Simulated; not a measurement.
Values are calculated unless marked as measured or tabulated.
Neutral roentgenium, configuration [Rn] 5f14 6d10 7s1 (a chosen configuration; the ground configuration is not known).

Level of theory: scalar-relativistic Kohn-Sham, LDA (Slater exchange, Perdew-Zunger correlation), spin-unpolarised, spherical densities, point nucleus (a radial shooting solver on a logarithmic mesh with Libxc functionals).

Energy parts (eV):
| part | energy |
|---|---|
| total | -1249050.54 |
| kinetic | 1669305.08 |
| electron-nucleus | -3346344.00 |
| Hartree | 445708.01 |
| exchange-correlation | -17719.63 |

Orbitals (lengths in bohr, moments of r in powers of bohr; r(max) is where P^2 peaks):
orbital  occ.  eigenvalue (eV)    r(max)   <1/r>
1s          2        -188809.1  0.005332   187.4
2s          2        -38272.59   0.03468   44.04
2p          6        -28719.27   0.03226   30.98
3s          2        -10217.28    0.1005   15.63
3p          6        -7671.520    0.1093   12.12
3d         10        -6141.412   0.09051   10.92
4s          2        -2895.566    0.2229   6.813
4p          6        -2073.971    0.2501   5.498
4d         10        -1492.045    0.2528   4.921
4f         14        -947.0757    0.2130   4.564
5s          2        -739.6143    0.4447   3.220
5p          6        -466.9315    0.5109   2.615
5d         10        -256.0576    0.5626   2.228
5f         14         -63.1902    0.6263   1.779
6s          2        -127.9190    0.8865   1.448
6p          6         -56.3954     1.084   1.098
6d         10          -6.5857     1.446  0.7031
7s          1          -8.7814     2.141  0.4985

The highest occupied level is 6d at -6.586 eV. Summed over all electrons, <r^2> = 78.16 bohr^2, which gives a Langevin (diamagnetic) susceptibility term of -61.9 x 10^-6 cm^3/mol. The density falls to 0.001 e/bohr^3 at r = 4.35 bohr.

Cost: the calculation behind this needed 0.23 s of wall time on one thread (processor not recorded).
